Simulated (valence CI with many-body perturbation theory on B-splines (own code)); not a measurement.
**Which ion has this spectrum?**

A relativistic CI+MBPT calculation for an atom or ion with 42 electrons gives these levels (cm⁻¹):

| J | Parity | E | g |
| --- | --- | --- | --- |
| 4 | even | 0 | 1.21 |
| 2 | even | 36429 | 1.23 |
| 0 | even | 130062 |  |
| 3 | even | 632090 | 1.31 |
| 4 | even | 635227 | 1.19 |
| 1 | even | 655346 | 1.21 |
| 5 | even | 675059 | 1.13 |
| 6 | even | 678106 | 1.10 |
| 2 | even | 706505 | 1.01 |
| 3 | even | 715051 | 1.07 |
| 0 | even | 749908 |  |
| 1 | even | 778996 | 1.28 |
| 4 | even | 782650 | 1.05 |
| 3 | even | 786964 | 1.06 |

The energies are calculated, and their last digits are not significant.

Q: Which is it?
A. Cf56+
B. No60+
C. Fm58+
D. Es57+

A: D. Es57+, ground level (4d3/2^4 4d5/2^2) J=4.

The calculation behind this needed 21 min on one thread of Intel Xeon at 2.3 GHz. The host was shared with other jobs, which can slow a run.
